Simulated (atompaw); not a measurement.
**Ga (Z = 31): variants of one PAW (atompaw) potential**

Base potential:

gallium (Ga), PAW, made with atompaw 4.2.0.5 (PBEsol, scalar-relativistic). Core [Ar] 3d10, reference 4s1 4p2. Waves: 4s (bound): rc 1.75 bohr; 4s channel at -0.3 Ry: rc 2.10 bohr; 4p (bound): rc 2.10 bohr; 4p channel at 2.4 Ry: rc 2.10 bohr. Local part: bessel scheme, radius 1.50 bohr. Core correction: smooth core density matched at 1.60 bohr. Augmentation charge: sinc compensation charge, radius 2.05 bohr; PAW radius 2.10 bohr; waves and projectors: custom rrkj vanderbiltortho.

All-electron outer shells of the reference configuration (PBEsol, scalar-relativistic, ld1.x):

```csv
shell,level (eV),outermost node (bohr),outermost maximum (bohr)
3p,-100.62,0.24,0.56
3d,-21.05,–,0.53
4s,-10.06,0.81,1.87
4p,-3.35,0.87,2.47
```

Cutoffs, loose and tight: the cutoffs (Ry, on a coarse ladder) from which the occupation-weighted sum of valence levels, in a spherical-Bessel basis at the reference potential, stays within 10 and 1 mRy of its value at 400 Ry. They see the waves, projectors and local potential, not the compensation charge or the core. A dash means not determined.

```csv
change,outcome,"cutoff, loose","cutoff, tight",bound ghosts
base,generated,6 Ry,12 Ry,none
reference 4s2 4p1,generated,6 Ry,12 Ry,none
functional PBE,generated,6 Ry,12 Ry,none
core correction smooth core density matched at 1.00 bohr,generated,6 Ry,12 Ry,none
"local potential troulliermartins scheme with l = 2 at -0.5 Ry, radius 1.50 bohr",failed: atompaw: The overlap operator has at least one negative eigenvalue!,–,–,–
"local potential bessel scheme, radius 1.82 bohr",generated,6 Ry,12 Ry,none
wave 4p channel at 2.4 Ry: rc 2.10 bohr becomes 4p channel at 2.4 Ry: rc 1.26 bohr,generated,6 Ry,12 Ry,none
"waves 4s (bound); 4s channel at -0.3 Ry; 4p (bound); 4p channel at 2.4 Ry; augmentation sinc compensation charge, radius 2.05 bohr; PAW radius 2.10 bohr; waves and projectors: bloechl",failed: atompaw: The overlap operator has at least one negative eigenvalue!,–,–,–
```

Q: What comes out with this change to the base: core [Ar], valence charge 13; reference 3d10 4s2 4p1; waves now 4s (bound): rc 2.70 bohr; 4s channel at 0.65 Ry: rc 2.70 bohr; 4p (bound): rc 2.70 bohr; 4p channel at 0.75 Ry: rc 2.70 bohr; 3d (bound): rc 0.85 bohr; 3d channel at -0.25 Ry: rc 0.85 bohr; local potential bessel scheme, radius 2.35 bohr; core correction smooth core density matched at 1.85 bohr; augmentation sinc compensation charge, radius 2.45 bohr; PAW radius 2.70 bohr; waves and projectors: custom rrkj vanderbiltortho?

A: outcome: generated; cutoff, loose: 230 Ry; cutoff, tight: over 300 Ry; bound ghosts: none.

Q: What comes out with this change to the base: wave 4s (bound): rc 1.75 bohr becomes 4s (bound): rc 1.92 bohr?

A: outcome: generated; cutoff, loose: 6 Ry; cutoff, tight: 10 Ry; bound ghosts: none.

Q: What comes out with this change to the base: augmentation sinc compensation charge, radius 2.05 bohr; PAW radius 2.10 bohr; waves and projectors: custom polynom vanderbiltortho?

A: outcome: generated; cutoff, loose: 6 Ry; cutoff, tight: 15 Ry; bound ghosts: none.

Time and hardware: 11 timed runs behind this (2 unconverged or failed) lasted 5 to 6 s of wall time each (median 5.4 s), on one thread (processor not recorded).
